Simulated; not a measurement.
A geometry optimisation was started from the structure below. ZrCl2(OH), start shape: T-shaped, trans Cl/O.

```xyz
5

Zr    -0.4020     0.0645    -0.4561
Cl     1.8544     0.0645    -0.4561
Cl    -0.4020     0.0645    -2.7177
O     -0.4020     0.0645     1.3800
H     -0.6485    -0.2578     2.2499
```
Charge 0, spin multiplicity 2.

The numbers are results of PBE0/def2-TZVP with def2 ECPs, unrestricted as run, not measurements.

After 10 energy evaluations the energy has fallen by 32.8 kcal/mol and the intended bonds are there, in a shape that is trigonal planar. The end point (C2v): minimum.

Final distances Zr1–Cl2 2.350 Å, Zr1–Cl3 2.350 Å, Zr1–O4 1.892 Å; angles at Zr1 119, 119, 122°.

At the end point <S²> = 0.75. Spin–orbit coupling is left out, which matters for heavy atoms. The multiplicity was held at 2; other spin states were not compared, and one may lie lower. Bonds are judged by distance (1.2 times the sum of covalent radii, 1.32 for bridging hydrogen, 1.5 where pieces are held stiffly; atoms across a flat four-ring of two O, N, S or halogen bridges, and doubly bridged s-block atoms, are not joined).
